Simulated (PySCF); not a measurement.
F6Os, triplet, geometry from GFN2-xTB (such geometries of metal compounds can be far from the true shape) (core potentials on Os).

Input for PySCF:
```python
from pyscf import gto, scf, dft

mol = gto.M(
    atom='''
Os   -0.000000    0.000000   -0.000000
F     1.103868   -0.422732   -1.384136
F    -1.103868    0.422732    1.384136
F    -1.163739    0.775621   -1.164982
F    -0.860376   -1.591468   -0.200108
F     0.860376    1.591468    0.200108
F     1.163739   -0.775621    1.164982
''',
    basis='def2-sv(p)',
    ecp={'Os': 'def2-sv(p)'},
    charge=0,
    spin=2,
    verbose=4,
)

mf = dft.UKS(mol)
mf.xc = 'b3lyp'
mf = mf.density_fit(auxbasis='def2-universal-jkfit')
mf.kernel()
```

Problem. Estimate the number of basis functions that PySCF with DF-B3LYP/def2-SV(P) returns for this input.

Solution. 109

Problem. Predict the <S^2> from DF-B3LYP/def2-SV(P).

Solution. 2.007

Problem. What is the computed dipole moment (DF-B3LYP/def2-SV(P))?

Solution. 0.00 D

Problem. Predict the Mulliken (on the basis functions themselves) charges in atom order from DF-B3LYP/def2-SV(P).

Solution. Os1 1.89, F2 -0.31, F3 -0.31, F4 -0.33, F5 -0.31, F6 -0.31, F7 -0.33

Problem. Predict the HOMO energy from DF-B3LYP/def2-SV(P).

Solution. -9.84 eV

Problem. Give the total energy at the level DF-B3LYP/def2-SV(P).

Solution. -689.249479 Ha

These values belong to the state on which the SCF converged, which isn't shown to be the lowest.
